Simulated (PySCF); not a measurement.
**Field gradients at the hydrogen positions**

Species: B(NH2Me)Cl3, CH5BCl3N.
Geometry (PBE0-D3(BJ)/def2-SVP, Å), atoms numbered from 1 in this order:
```xyz
11
CH5BCl3N angstrom
B     -0.2456   -0.4051   -1.2266
N     -0.2121   -0.4027    0.3931
C      0.4564    0.7305    1.0521
H      0.2248   -1.2904    0.6585
H     -1.1910   -0.4728    0.6866
H      0.3996    0.6316    2.1440
H      1.5019    0.7494    0.7222
H     -0.0348    1.6537    0.7238
Cl     1.5001   -0.4447   -1.7733
Cl    -1.1412    1.1101   -1.7241
Cl    -1.1601   -1.9452   -1.6255
```

Level: PBE0/pcSseg-1 (PySCF, non-relativistic); Q(2H) = 0.00286 b; rigid geometry, the same for H and D, with no vibrational averaging.

Task: Give the electric field gradient Vzz (the principal value of largest size), its asymmetry and the 2H coupling at each hydrogen.

Result: 
```
atom  bonded to  bond length (Å)  Vzz (au)     η  χzz (kHz)
  H4         N2            1.024    0.3457  0.04        232
  H5         N2            1.024    0.3457  0.04        232
  H6         C3            1.098    0.2872  0.08        193
  H7         C3            1.096    0.2825  0.08        190
  H8         C3            1.096    0.2827  0.08        190
```

Task: Average by the element that carries the hydrogen.

Result: on N: 232 kHz over 2 positions, mean bond length 1.024 Å; on C: 191 kHz over 3 positions, mean bond length 1.097 Å.

Isolated species at its PBE0-D3(BJ)/def2-SVP geometry, gas phase. These gradients aren't converged with respect to the basis.

Timing: the PBE0/pcSseg-1 NMR shielding run behind this (11 atoms in its input) took 46 s of wall time on one thread of AMD EPYC, with a peak memory of 0.84 GiB. The host was shared with other jobs, which can slow a run.
